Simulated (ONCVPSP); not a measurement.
## Pseudopotential generation for Ru (Z = 44): ONCV, LDA (Perdew-Wang 92), non-relativistic.

* Element: Ru (Z = 44)
* Generator: ONCVPSP 4.0.1
* Type: optimised norm-conserving Vanderbilt (ONCV)
* Functional: LDA (Perdew-Wang 92)
* Relativity: non-relativistic
* Frozen core: [Ar] 3d10
* Valence charge: 16
* Reference configuration: 4s2 4p6 4d7 5p1
* Partial waves: 4s: rc 1.05 bohr, ncon 4, nbas 8, qcut 8.1 1/bohr, 3 projectors, debl 2.9 Ha; 4p+5p: rc 2.30 bohr, ncon 4, nbas 9, qcut 5.9 1/bohr, 2 projectors; 4d: rc 1.05 bohr, ncon 4, nbas 8, qcut 8 1/bohr, local
* Local potential: the d channel
* Core correction: none

(1) Is a potential produced?

## Answers

(1) No. ONCVPSP 4.0.1 stopped with "ERROR pspot: first pseudo wave function has node, program will stop": the optimised pseudo-wave of the first projector has a node, so the radial equation cannot be inverted for a potential. It happened in the s channel.

Time and hardware: the ONCVPSP run behind this lasted 0.23 s of wall time on one thread (processor not recorded).
